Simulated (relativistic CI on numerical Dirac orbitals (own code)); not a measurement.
## Level scheme of Lv⁵⁷⁺

Calculated at this level of theory: Dirac-Coulomb-Breit CI, separate exchange-only KLI orbitals for each configuration, model QED, unscaled Slater integrals (own radial code, finite nucleus).

Configuration list (outside the closed core [Ar] 3d10): 4s²4p⁶4d¹⁰4f¹³, 4s²4p⁶4d⁹4f¹⁴, 4s²4p⁶4d¹⁰4f¹²5s, 4s²4p⁶4d¹⁰4f¹¹5s², 4s²4p⁵4d¹⁰4f¹⁴, 4s²4p⁶4d¹⁰4f¹²5p, 4s²4p⁶4d¹⁰4f¹¹5s5p, 4s²4p⁶4d⁹4f¹³5s, 4s²4p⁶4d⁹4f¹²5s², 4s²4p⁶4d¹⁰4f¹²5d, 4s²4p⁶4d⁸4f¹⁴5s, 4s²4p⁶4d¹⁰4f¹¹5s5d, 4s4p⁶4d¹⁰4f¹⁴, 4s²4p⁶4d⁹4f¹³5p, 4s²4p⁶4d¹⁰4f¹²5f, 4s²4p⁶4d⁸4f¹⁴5p. Levels of other configurations are missing.

```csv
No.,Configuration,Term,J,E (eV),%,Next component (%)
41,4f¹²(3P)5p,⁴P°,3/2,641.465,25,22 ²D°
42,4f¹²(3P)5p,²D°,5/2,642.829,28,24 ⁴D°
43,4f¹²(1I)5p,²K°,13/2,643.171,66,29 ²I°
44,4f¹²(1I)5p,²H°,11/2,644.159,59,34 ²I°
45,4f¹²(3P)5p,⁴P°,1/2,646.041,51,28 ⁴D°
46,4f¹²(3P)5p,⁴D°,3/2,648.571,46,30 ²P°
47,4f¹²(3H)5p,⁴I°,9/2,677.776,51,35 ²H°
48,4f¹²(3H)5p,²G°,7/2,680.968,42,28 ⁴H°
49,4f¹²(1D)5p,²F°,5/2,685.929,44,33 ⁴G°
50,4f¹²(1D)5p,²D°,3/2,687.712,42,22 ²P°
51,4f¹²(1S)5p,²P°,1/2,704.755,64,26 ⁴D°
52,4s²4p⁶4d⁹4f¹⁴,²D,3/2,719.223,100,
53,4s²4p⁶4d¹⁰4f¹¹5s²,⁴I°,15/2,939.934,73,25 ²K°
54,4s²4p⁶4d¹⁰4f¹¹5s²,²G°,9/2,946.498,47,33 ⁴F°
55,4s²4p⁶4d¹⁰4f¹¹5s²,²H°,11/2,949.393,50,39 ⁴G°
56,4s²4p⁶4d¹⁰4f¹¹5s²,²P°,3/2,951.097,39,38 ²D°
57,4f¹²(3H)5p,²G°,9/2,952.744,60,23 ⁴G°
58,4f¹²(3H)5p,⁴I°,15/2,953.027,91,9 ²K°
59,4f¹²(3F)5p,⁴G°,11/2,953.840,44,44 ²H°
60,4f¹²(1G)5p,²G°,9/2,956.069,44,40 ⁴F°
61,4f¹²(3F)5p,²F°,7/2,956.283,47,24 ⁴D°
62,4f¹²(3F)5p,²D°,5/2,956.783,41,38 ²F°
63,4f¹²(3H)5p,⁴H°,13/2,957.069,63,31 ²I°
64,4f¹²(3F)5p,⁴G°,11/2,959.374,49,41 ²H°
65,4s²4p⁶4d¹⁰4f¹¹5s²,²D°,5/2,959.421,59,17 ⁴D°
66,4f¹²(1D)5p,²D°,5/2,963.411,50,18 ²F°
67,4s²4p⁶4d¹⁰4f¹¹5s²,²F°,7/2,964.346,51,19 ⁴D°
68,4f¹²(1D)5p,²P°,3/2,965.263,46,26 ²D°
69,4f¹²(1D)5p,²F°,7/2,968.332,50,30 ⁴D°
70,4f¹²(1D)5p,²P°,1/2,968.572,60,18 ⁴D°
```

Energies count from the lowest computed level; ° marks odd parity. Percentages are summed over parent terms; the parents shown are those of the largest component, closed shells are left out there.

The mean weight of the leading LS term, summed over parents, in these 30 levels is 53 %, and that of the leading jj configuration (from the same eigenvectors) 98 %, so jj coupling describes them better and the LS labels are nominal.

At this charge energies of transitions that change n are usually good to better than 1 %, and those within a shell (Δn = 0) to a few per cent.

LS names give the leading component of a level, which can be under half, so a name can repeat, a term be missing and a line seem to break the LS rules.

Run time: the run behind this took 2.3 s on one thread (processor not recorded).
